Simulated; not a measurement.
Total energies of (H2Al-mu-OMe)3 (C₃H₁₅Al₃O₃) from the program at PBE-D4/def2-TZVP, gas phase (1 Eh = 27.2114 eV = 2625.5 kJ/mol). The reference geometry is relaxed at PBE-D4/def2-SVP.

```json
{"state": "charge 0 singlet", "geometry": "reference", "energy (Eh)": "-1075.84900"}
{"state": "charge 1 doublet", "geometry": "reference", "energy (Eh)": "-1075.52893"}
{"state": "charge -1 doublet", "geometry": "reference", "energy (Eh)": "-1075.81665"}
{"state": "free Al atom (doublet)", "geometry": "–", "energy (Eh)": "-242.22759"}
{"state": "free H atom (doublet)", "geometry": "–", "energy (Eh)": "-0.49962"}
{"state": "free O atom (triplet)", "geometry": "–", "energy (Eh)": "-75.00967"}
{"state": "free C atom (triplet)", "geometry": "–", "energy (Eh)": "-37.79597"}
```

(1) Work out the vertical ionisation energy to the doublet.

(2) Work out the vertical electron affinity, to the doublet.

(3) Give the fundamental gap IE − EA, the Mulliken electronegativity (IE + EA)/2 and the hardness (IE − EA)/2.

(4) What is the binding energy per atom against free atoms?

(1) E(charge 1 doublet) − E(charge 0 singlet) = -1075.52893 − (-1075.84900) = 0.32007 Eh = 8.71 eV. For comparison, −ε of the highest occupied level is 6.46 eV at this level, 2.25 eV less.

(2) E(charge 0 singlet) − E(charge -1 doublet) = -1075.84900 − (-1075.81665) = -0.03235 Eh = -0.88 eV; negative, so the extra electron isn't bound. The basis lacks diffuse functions, which makes affinities too small.

(3) From the values in Eh: IE − EA = 0.32007 − (-0.03235) = 0.35242 Eh = 9.59 eV; (IE + EA)/2 = 3.91 eV; (IE − EA)/2 = 4.79 eV. The HOMO–LUMO gap of the same run is 5.68 eV, 3.91 eV smaller than the fundamental gap.

(4) Atoms: 3 × (-242.22759) + 15 × (-0.49962) + 3 × (-75.00967) + 3 × (-37.79597) = -1072.59399 Eh. Binding: -1072.59399 − (-1075.84900) = 3.25501 Eh = 88.57 eV, or 3.69 eV for each of 24 atoms (no zero-point energy, no counterpoise term).

At PBE-D4/def2-TZVP the highest occupied level of the charge -1 doublet lies above zero (up to 2.62 eV). By energy differences it is unbound by 0.88 eV (vertical, to the charge 0 singlet, at PBE-D4/def2-TZVP) and held by the finite basis. At PBE-D4/def2-TZVP the gap within one spin of the charge -1 doublet nearly closes, so an electron or hole may be smeared out by delocalisation error.

Time and hardware: 3 timed runs behind this (PBE-D4/def2-TZVP single point; inputs of 24 atoms) needed 6.5 to 36 s of wall time each, on 4 threads of Arm Neoverse V2. Launch command: `dft run in.yaml --threads 4 --pin off --events-out ev --progress --plain --max-ram 6963MiB`. The hosts were shared, and the program was a development build.
